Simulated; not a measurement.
`C1=C[SiH2]C1`. Charge 0, multiplicity 1.

```xyz
10

C    -0.857    0.625    0.393
C    -0.928   -0.704    0.579
Si    0.700   -0.922   -0.276
C     0.430    0.955   -0.338
H    -1.590    1.370    0.707
H    -1.724   -1.249    1.069
H     0.715   -1.650   -1.577
H     1.853   -1.417    0.529
H     1.119    1.582    0.233
H     0.281    1.411   -1.320
```

Problem. What are the harmonic wavenumbers in cm⁻¹ at PBE0-D4/def2-TZVP (finite differences of forces, unscaled)? (An estimate is asked.)

Solution. The calculation gave: 210, 497, 556, 624, 666, 725, 788, 833, 848, 954, 976, 994, 1051, 1106, 1157, 1306, 1436, 1599, 2203, 2204, 3071, 3113, 3117, 3225.

Problem. Is this a minimum?

Solution. Yes, all 24 modes are real.

Problem. Give the ideal-gas thermochemistry at 298.15 K and 1 bar (rigid rotor, harmonic oscillator; point group Cs, symmetry number 1).

Solution. Zero-point energy 198.9 kJ/mol; H(298) − E = 213.5 kJ/mol; entropy 286.5 J/(mol·K), of which translation 161.9, rotation 102.1, vibration 22.6; G(298) − E = 128.1 kJ/mol.

Problem. And at 400, 500, 600, 800 and 1000 K?

Solution. 
```
T (K)  H − E (kJ/mol)  S (J/mol/K)  G − E (kJ/mol)
  400           222.9        313.4            97.5
  500           234.2        338.7            64.9
  600           247.3        362.5            29.8
  800           277.4        405.6           -47.1
 1000           311.3        443.3          -132.0
```

Wall-clock times of runs on this molecule (10 atoms): PBE0-D4/def2-TZVP relaxation, 23 s; PBE0-D4/def2-TZVP vibrational analysis, 2.4 min. They ran on 2 threads of Arm Neoverse V2. The hosts were shared with other jobs. The program was a development build.
